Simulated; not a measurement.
Reactions of `O[SiH2]S[SiH](Cl)Cl`.

Computed with an electronic-structure code on PBE0-D4/def2-TZVP structures; ΔE is electronic, products minus reactants. CBS: MP2 limit from def2 TZ/QZ plus the TZ coupled-cluster correction, frozen cores. This one scheme is used for every species. DFT in def2-TZVPP. For Ge outer-core shells are correlated without core-valence functions, which leaves a few kJ/mol of doubt a bond. Scalar relativity is left out up to krypton. Each species was taken in one conformer, which may not be the lowest.

| reaction | ωB97M-V (kJ/mol) | B2PLYP (kJ/mol) | ωB97X-V (kJ/mol) | CCSD(T)/CBS(def2) (kJ/mol) |
| --- | --- | --- | --- | --- |
| `O[SiH2]S[SiH](Cl)Cl` + `NC[SiH](O)O` → `NC[SiH](Cl)Cl` + `O[SiH2]S[SiH](O)O` | -13 | -14 | -14 | -12 |
| `O[SiH2]S[SiH](Cl)Cl` + `S[SiH2]Cl` → `Cl[SiH2]S[SiH](Cl)Cl` + `O[SiH2]S` | 7 | 7 | 7 | 7 |
| `O[SiH2]S[SiH](Cl)Cl` + `C=C[SiH2][SiH2]Cl` → `O[SiH2][SiH2]Cl` + `C=C[SiH2]S[SiH](Cl)Cl` | 14 | 17 | 14 | 15 |
| `O[SiH2]S[SiH](Cl)Cl` + `O[SiH2][SiH](F)Cl` → `Cl[SiH2]S[SiH](Cl)Cl` + `O[SiH2][SiH](O)F` | 5 | 4 | 4 | 4 |
| `O[SiH2]S[SiH](Cl)Cl` + `N=CF` → `O[SiH2]/N=C/F` + `S[SiH](Cl)Cl` | 16 | 7 | 15 | 17 |
| `O[SiH2]S[SiH](Cl)Cl` + `CN[SiH2]F` → `CN([SiH2]O)[SiH2]F` + `S[SiH](Cl)Cl` | 8 | 6 | 8 | 7 |
| `O[SiH2]S[SiH](Cl)Cl` + `C=C[SiH2][GeH3]` → `O[SiH2][GeH3]` + `C=C[SiH2]S[SiH](Cl)Cl` | 15 | 17 | 14 | 15 |
| `O[SiH2]S[SiH](Cl)Cl` + `S[SiH2]Cl` → `O[SiH2]S[SiH2]Cl` + `S[SiH](Cl)Cl` | 3 | 2 | 3 | 3 |
| `O[SiH2]S[SiH](Cl)Cl` + `C=C[Si](F)(F)F` → `O[SiH2]S[Si](F)(Cl)Cl` + `C=C[SiH](F)F` | 19 | 19 | 18 | 22 |
| `O[SiH2]S[SiH](Cl)Cl` + CH₃SH → `CS[SiH](Cl)Cl` + `O[SiH2]S` | 5 | 1 | 4 | 4 |

Largest T1 diagnostic: 0.013, for `N=CF`.

Wall times of runs on species here (5 to 14 atoms): PBE0-D4/def2-TZVPP single point (25 runs), 0.35 to 10 s each on 2 to 4 threads, plus one NVIDIA H100 GPU for 6 of the runs; PBE0-D4/def2-TZVP vibrational analysis (15 runs), 7.5 s to 8.4 min each on 2 to 4 threads, plus one NVIDIA H100 GPU for one of the runs. They ran on various AMD EPYC, Arm Neoverse and Intel Xeon processors (where recorded). Some hosts and some GPUs were shared with other jobs. The program was a development build.
